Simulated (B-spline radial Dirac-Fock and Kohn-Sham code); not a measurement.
## X-ray lines that fill the 2p1/2 vacancy in Db⁷⁺

System: dubnium as Db⁷⁺ in the configuration [Rn] 5f12 (tabulated as the ground configuration, which this calculation does not bear out).

The run's input, task.json:

```json
{"items": [{
  "Z": 105,
  "q": 7,
  "cfg": [[1, 0, 2], [2, 0, 2], [2, 1, 6], [3, 0, 2], [3, 1, 6], [3, 2, 10], [4, 0, 2], [4, 1, 6], [4, 2, 10], [4, 3, 14], [5, 0, 2], [5, 1, 6], [5, 2, 10], [5, 3, 12], [6, 0, 2], [6, 1, 6]],
  "A": 268,
  "rrms": 5.9599,
  "do": ["binding", "quiet", "decay"],
  "holes": ["K", "L1", "L2", "L3", "M1", "M2", "M3", "M4", "M5", "N1", "N2", "N3", "N4", "N5", "N6", "N7"]
}]}
```

Command: `python xray_run.py task.json out`

These are calculated numbers from a radial finite-basis atomic code; the model is one-electron (LDA, Dirac) transition rates at Dirac-Fock energies.

```
 line  multipole  energy (eV)  width (meV)  share (%)
L2-L3         M1       7475.4         2.27     0.0277
L2-M1         E1      22409.5          179       2.18
L2-M3         E2      24671.8         11.5      0.141
L2-M4         E1      25385.3         6030       73.6
L2-N1         E1      28510.5         51.2      0.625
L2-N3         E2      29233.1         3.83     0.0468
L2-N4         E1      29576.5         1520       18.5
L2-N6         E2            –         12.9      0.158
L2-O1         E1      30294.4         14.9      0.182
L2-O4         E1      30665.9          360       4.39
L2-P1         E1      30789.5         3.48     0.0425
L2-O6         E2      30848.5         2.16     0.0264
```

The listed lines hold 100.0 % of the radiative rate. A dash stands for an energy that rests on an unreliable hole state. The radiative width is 8.19 eV in the length form and 8.42 eV in the velocity form; the two differ because the transition energies are not eigenvalue differences of the potential that gave the orbitals.
